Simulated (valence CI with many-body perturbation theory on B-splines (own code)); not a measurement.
**No⁸⁷⁺: calculated level list**

Level of theory: relativistic CI+MBPT: five valence electrons over a frozen Dirac-Fock core [Ne], a basis of 9 s, 9 p, 8 d, 6 f, 3 g, 1 h functions for each j, with the one-electron correlation potential Σ1 (screened to all orders), the two-electron term Σ2, the three-electron term Σ3, Breit, model QED; selected single and double excitations, second order for the rest, scaled by the run's own slope (own B-spline code, finite nucleus).

No measured spectrum was set against this ion. As an estimate, large intervals hold to a few tenths of a per cent, small ones and those within an open d or f shell to about a per cent. Among the levels kept, up to 1200 cm⁻¹ of a level comes from second order outside the variational space, and about a tenth of that is noise between levels of different J, which matters for small intervals.

Levels 1 to 34 of 34, with energies above the lowest level, (3s^2 3p1/2^2 3p3/2) J=3/2. "Leading %" is the weight of the configuration and term that name the level; weights of strongly mixed levels are sums over their largest components and can fall short, so below about 35 % the name and the second component can differ from the true leading terms, or belong to a minority configuration. In the jj column 3d3/2^4 stands for four electrons in 3d with j = 3/2. Lifetimes count E1, E2, E3, M1 and M2 decay at the calculated energies, and are blank where another channel may lead or the interval is too uncertain; long ones can be off by a factor of two.

| No. | Configuration | Term | J | E (Ry) | Leading % | Lifetime | g | Leading jj |
| --- | --- | --- | --- | --- | --- | --- | --- | --- |
| 1 | 3s²3p³ | ²P° | 3/2 | 0.00 | 49 |  | 1.312 | 3s^2 3p1/2^2 3p3/2 (100 %) |
| 2 | 3s²3p²3d | ²D | 3/2 | 25.67 | 43 | 36.0 ps | 0.769 | 3s^2 3p1/2^2 3d3/2 (100 %) |
| 3 | 3s²3p²3d | ²D | 5/2 | 53.39 | 37 | 598 fs | 1.176 | 3s^2 3p1/2^2 3d5/2 (100 %) |
| 4 | 3s²3p³ | ⁴S° | 3/2 | 128.85 | 55 | 21.3 ps | 1.442 | 3s^2 3p1/2 3p3/2^2 (100 %) |
| 5 | 3s²3p³ | ²D° | 5/2 | 129.99 | 100 | 32.4 ps | 1.170 | 3s^2 3p1/2 3p3/2^2 (100 %) |
| 6 | 3s²3p³ | ²P° | 1/2 | 131.77 | 100 | 34.7 ps | 0.624 | 3s^2 3p1/2 3p3/2^2 (100 %) |
| 7 | 3s3p⁴ | ⁴P | 5/2 | 150.94 | 63 | 167 fs | 1.418 | 3s 3p1/2^2 3p3/2^2 (92 %) |
| 8 | 3s²3p²3d | ⁴F | 3/2 | 153.16 | 23 | 180 fs | 1.077 | 3s^2 3p1/2 3p3/2 3d3/2 (61 %) |
| 9 | 3s²3p²3d | ⁴F | 5/2 | 154.02 | 47 | 21.7 ps | 0.956 | 3s^2 3p1/2 3p3/2 3d3/2 (97 %) |
| 10 | 3s3p⁴ | ²S | 1/2 | 154.05 | 34 | 147 fs | 1.267 | 3s 3p1/2^2 3p3/2^2 (51 %) |
| 11 | 3s²3p²3d | ⁴D | 1/2 | 154.64 | 52 | 682 fs | 0.868 | 3s^2 3p1/2 3p3/2 3d3/2 (74 %) |
| 12 | 3s²3p²3d | ⁴D | 3/2 | 154.83 | 23 | 146 fs | 0.940 | 3s^2 3p1/2 3p3/2 3d3/2 (76 %) |
| 13 | 3s²3p²3d | ²G | 7/2 | 155.24 | 58 | 114 ps | 0.988 | 3s^2 3p1/2 3p3/2 3d3/2 (100 %) |
| 14 | 3s²3p²3d | ²D | 5/2 | 159.00 | 37 | 16.1 fs | 1.125 | 3s^2 3p1/2 3p3/2 3d3/2 (95 %) |
| 15 | 3s²3p²3d | ²P | 1/2 | 160.69 | 32 | 10.7 fs | 1.664 | 3s^2 3p1/2 3p3/2 3d3/2 (78 %) |
| 16 | 3s²3p²3d | ²D | 3/2 | 161.22 | 22 | 7.11 fs | 1.185 | 3s^2 3p1/2 3p3/2 3d3/2 (62 %) |
| 17 | 3s3p³3d | ⁴D° | 5/2 | 176.26 | 28 | 3.72 ps | 1.216 | 3s 3p1/2^2 3p3/2 3d3/2 (97 %) |
| 18 | 3s3p³3d | ⁴D° | 3/2 | 176.43 | 29 | 777 fs | 1.183 | 3s 3p1/2^2 3p3/2 3d3/2 (96 %) |
| 19 | 3s3p³3d | ⁴P° | 1/2 | 176.82 | 47 | 3.58 ps | 2.224 | 3s 3p1/2^2 3p3/2 3d3/2 (99 %) |
| 20 | 3s3p³3d | ²F° | 7/2 | 177.54 | 28 | 4.48 ps | 1.189 | 3s 3p1/2^2 3p3/2 3d3/2 (99 %) |
| 21 | 3s3p³3d | ²D° | 3/2 | 179.15 | 19 | 135 fs | 1.011 | 3s 3p1/2^2 3p3/2 3d3/2 (79 %) |
| 22 | 3s²3p3d² | ⁴G° | 5/2 | 179.36 | 31 | 231 fs | 0.794 | 3s^2 3p1/2 3d3/2^2 (62 %) |
| 23 | 3s²3p²3d | ⁴D | 7/2 | 180.21 | 48 | 30.7 ps | 1.289 | 3s^2 3p1/2 3p3/2 3d5/2 (100 %) |
| 24 | 3s3p³3d | ⁴D° | 1/2 | 180.63 | 36 | 53.6 fs | 0.535 | 3s 3p1/2^2 3p3/2 3d3/2 (78 %) |
| 25 | 3s²3p²3d | ²G | 9/2 | 181.49 | 65 | 391 ps | 1.160 | 3s^2 3p1/2 3p3/2 3d5/2 (100 %) |
| 26 | 3s²3p²3d | ²P | 3/2 | 181.76 | 48 | 704 fs | 1.300 | 3s^2 3p1/2 3p3/2 3d5/2 (99 %) |
| 27 | 3s²3p²3d | ²F | 5/2 | 182.15 | 41 | 831 fs | 1.086 | 3s^2 3p1/2 3p3/2 3d5/2 (100 %) |
| 28 | 3s3p³3d | ²F° | 5/2 | 182.39 | 19 | 14.3 fs | 0.862 | 3s 3p1/2^2 3p3/2 3d3/2 (64 %) |
| 29 | 3s²3p²3d | ⁴P | 5/2 | 183.81 | 41 | 290 fs | 1.283 | 3s^2 3p1/2 3p3/2 3d5/2 (98 %) |
| 30 | 3s²3p²3d | ²F | 7/2 | 184.26 | 69 | 348 fs | 1.123 | 3s^2 3p1/2 3p3/2 3d5/2 (99 %) |
| 31 | 3s²3p²3d | ²D | 3/2 | 185.28 | 59 | 489 fs | 0.925 | 3s^2 3p1/2 3p3/2 3d5/2 (100 %) |
| 32 | 3s²3p²3d | ²P | 1/2 | 185.54 | 54 | 381 fs | 1.214 | 3s^2 3p1/2 3p3/2 3d5/2 (99 %) |
| 33 | 3s²3p3d² | ²P° | 1/2 | 186.75 | 39 | 11.2 fs | 0.623 | 3s^2 3p1/2 3d3/2^2 (78 %) |
| 34 | 3s²3p3d² | ²D° | 3/2 | 187.42 | 33 | 7.24 fs | 0.805 | 3s^2 3p1/2 3d3/2^2 (77 %) |

The ionisation energy to 3s²3p² ³P0 of the next ion comes out as 12979 eV (NIST: 12980 ± 250 eV (theoretical)). All 34 levels together are meant to be complete up to 192.69 Ry.

The run behind this needed 56 s (wall time) on one thread of Arm Neoverse N1. The host was shared with other jobs.
